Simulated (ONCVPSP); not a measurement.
Pseudopotential generation for holmium: ONCV, PBE, scalar-relativistic.

```json
{
 "Element": "Ho",
 "Generator": "ONCVPSP 4.0.1",
 "Type": "optimised norm-conserving Vanderbilt (ONCV)",
 "Functional": "PBE",
 "Relativity": "scalar-relativistic",
 "Frozen core": "[Kr] 4d10 5s2",
 "Valence charge": "19",
 "Reference configuration": "4f11 5p6 5d1 6s1",
 "Partial waves": "6s: rc 3.10 bohr, ncon 3, nbas 7, qcut 2 1/bohr, 2 projectors, debl 1.4 Ha; 5p: rc 2.45 bohr, ncon 3, nbas 7, qcut 6.9 1/bohr, 2 projectors, debl 0.9 Ha; 5d: rc 2.45 bohr, ncon 4, nbas 8, qcut 4.1 1/bohr, 3 projectors, debl 1.4 Ha; 4f: rc 1.05 bohr, ncon 3, nbas 8, qcut 17 1/bohr, 1 projector",
 "Local potential": "polynomial inside 0.80 bohr (lpopt 2, dvloc0 0 Ha)",
 "Core correction": "polynomial model core, fcfact 0.4"
}
```

In the p channel the program set the typed energies aside and used -0.929, 0.250 Ha.

All-electron outer shells of the reference configuration (PBE, scalar-relativistic, ld1.x):

```csv
shell,level (eV),outermost node (bohr),outermost maximum (bohr)
5s,-49.72,0.61,1.14
5p,-25.27,0.66,1.29
6s,-3.66,1.55,3.47
4f,-2.56,–,0.53
5d,-0.84,0.75,2.19
```

Q: Estimate the cutoffs (Ha) at which the residual kinetic energy of the hardest occupied pseudo-wave falls to 1 and 0.1 mHa per electron.

A: 118 Ha and 142 Ha.

Q: What does a ghost test show?

A: Ghosts flagged at negative energy: s at -230.8 eV, d at -727.5 eV; GHOST(+) flagged for s at 10.9 eV, p at 100.1 eV. A true bound ghost makes a file unfit for plane-wave use.

Q: Which valence shell sets the plane-wave cutoff?

A: 4f: 118 Ha for 1 mHa per electron, against 8 Ha for 5p.

4 of 4 tests not solved or not reliable. Not counted: 4f11 5p6 5d0 6s2 (all-electron energy unsafe for a near-neutral lanthanide with less than one 5d electron, printed error +10 meV); 4f11 5p6 5d0 6s1 (all-electron energy unsafe for a near-neutral lanthanide with less than one 5d electron, printed error +34 meV).

Time and hardware: the ONCVPSP run behind this took 5.5 s of wall time on one thread (processor not recorded).
